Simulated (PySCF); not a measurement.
Species: C5H11ClSi2.
Geometry (GFN2-xTB, Å), atoms numbered from 1 in this order:
```xyz
19
C5H11ClSi2 angstrom
C     -1.9644    1.4208    0.8213
C     -1.4581    0.2588    0.0485
C     -2.0188   -0.4331   -0.9539
Si    -0.5708   -1.6119   -1.1692
C     -0.1122   -0.4040    0.2710
C      1.0802    0.5312    0.0941
Si     2.7513   -0.3459    0.2759
Cl     4.2275    1.0001   -0.0420
H     -1.3381    2.2957    0.6422
H     -1.9282    1.2045    1.8896
H     -2.9875    1.6610    0.5390
H     -2.9917   -0.2652   -1.3884
H      0.2397   -1.4855   -2.3795
H     -0.7346   -3.0147   -0.7908
H     -0.0580   -0.8604    1.2638
H      1.0176    1.3377    0.8334
H      1.0090    1.0113   -0.8862
H      2.9084   -1.4170   -0.7062
H      2.9189   -0.8738    1.6301
```

Probes without a nucleus sit at each ring's centroid and 1 Å off its mean plane on both sides; NICS is minus the shielding there, NICSzz its component along the normal. Level: GIAO PBE0/pcSseg-1 (PySCF, non-relativistic, gas phase) on the GFN2-xTB geometry, one conformer.

Ring bond lengths (Å), with Mayer bond orders in brackets: C2–C3 1.341 (1.78), C3–Si4 1.880 (0.95), Si4–C5 1.935 (0.88), C5–C2 1.517 (0.98).

**Question.** Give the NICS values of each ring in ppm.

**Answer.** 
```
        ring                                                      type  NICS(0)  NICS(1), two faces  NICS(1)zz, two faces  rms pucker (Å)  centre to ring atoms, mean (Å)
C2–C3–Si4–C5  4-membered ring with Si; formal bonds 1 double, 3 single      0.6         -2.8 / -2.5             2.3 / 4.2            0.00                            1.17
```

**Question.** What do they say, and how far can they be read as aromaticity?

**Answer.** 
- C2–C3–Si4–C5: mean NICS(1)zz 3.2 ppm, deshielded. Si4, C5 have four or more neighbours; no verdict on aromaticity is drawn.

**Question.** What field does 7.05 T along the ring normal induce along that normal at the first NICS(1) probe listed for ring C2–C3–Si4–C5, 1 Å off the ring?

**Answer.** NICSzz × B0 = 2.3 ppm × 7.05 T = 16 μT, along the applied field.

**Question.** List the ring angles and the Hirshfeld charges of the ring atoms.

**Answer.** 
- C2–C3–Si4–C5: C2 104.8° (+0.026 e), C3 95.0° (-0.163 e), Si4 72.9° (+0.327 e), C5 87.3° (-0.113 e); sum 360.0° against 360° for a flat convex ring.

Time and hardware: the PBE0/pcSseg-1 NMR shielding run behind this (19 atoms in its input) took 2 min of wall time on one thread of Intel Xeon at 2.7 GHz, with a peak memory of 1 GiB. The host was shared, so the time is rough.
